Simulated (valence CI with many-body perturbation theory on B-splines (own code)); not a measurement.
## Sensitivity of CI+MBPT for Cn³⁹⁺

Computed by relativistic CI+MBPT: five valence electrons over a frozen Dirac-Fock core [Xe] 4f14, radial functions for each j: 6 s, 6 p, 5 d, 5 f, 1 g, with the one-electron correlation potential Σ1, the two-electron term Σ2, the three-electron term Σ3, Breit, model QED; selected CI, second order for the rest, scaled by the run's own slope (own B-spline code, finite nucleus).

No measured spectrum was set against this ion. As an estimate, large intervals hold to a few tenths of a per cent, small ones and those within an open d or f shell to about a per cent. Only levels of the ground parity were solved; by the run's estimate the other parity begins above the list, which can be wrong where configurations are misplaced. The start configuration was taken from a lighter ion of the sequence.

The reference run has the lowest level (5d3/2^4 5d5/2) J=5/2 and an ionisation energy of 1406.64 eV. Its largest variational space holds 10000 state functions.

Levels are named by their leading jj configuration (3d3/2^4 stands for four electrons in 3d with j = 3/2), which in mixed levels can hold well under half, so a name can repeat and another be missing. Letters in brackets count levels of one name in rising energy.

Changed runs:
A. highest l with Σ1, explicit Σ2 and valence Breit (higher l get mean screening factors) 3 → 2
B. size limit of the variational space 10000 → 1500; second order for the rest on → off
C. highest l in the core sums 6 → 7; scale of Σ1 1 → 0
D. Davidson iteration limit 60 → 1 (bad on purpose)

Excitation energies of the reference run in cm⁻¹, and shifts in cm⁻¹:

```
                      Level  Reference      A      B      C      D
(5d3/2^3 5d5/2^2) J=5/2 [a]     281905    -28   +269  -2265    +76
(5d3/2^3 5d5/2^2) J=7/2 [a]     311814    +73   +339  -2264    -20
(5d3/2^3 5d5/2^2) J=3/2 [a]     316040   +232   -112  -2259   -130
   (5d3/2^3 5d5/2^2) J=11/2     319532   +168    -55  -2292   -113
    (5d3/2^3 5d5/2^2) J=9/2     331228   +140   +504  -2284    +86
(5d3/2^3 5d5/2^2) J=5/2 [b]     340385   +258   +597  -2284   +305
(5d3/2^3 5d5/2^2) J=7/2 [b]     350912   +253   +478  -2281    +68
    (5d3/2^3 5d5/2^2) J=1/2     351198   +388   -499  -2305   -412
(5d3/2^3 5d5/2^2) J=3/2 [b]     398238   +984   +123  -2315    +30
(5d3/2^2 5d5/2^3) J=5/2 [a]     590408   +176    -75  -4515   -152
(5d3/2^2 5d5/2^3) J=7/2 [a]     614650   +213   -2.4  -4535    -97
   (5d3/2^2 5d5/2^3) J=11/2     619709   +206   +234  -4563    -72
     Ionisation energy (eV)    1406.64  -0.06  -0.16  -2.37  -0.11
```

Run D: The Davidson iterations stopped at their limit.

Timing: 5 timed runs behind this (1 unconverged or failed) lasted 45 to 76 s of wall time each (median 60 s), on one thread of Arm Neoverse V2. The hosts were shared, so the times are rough.
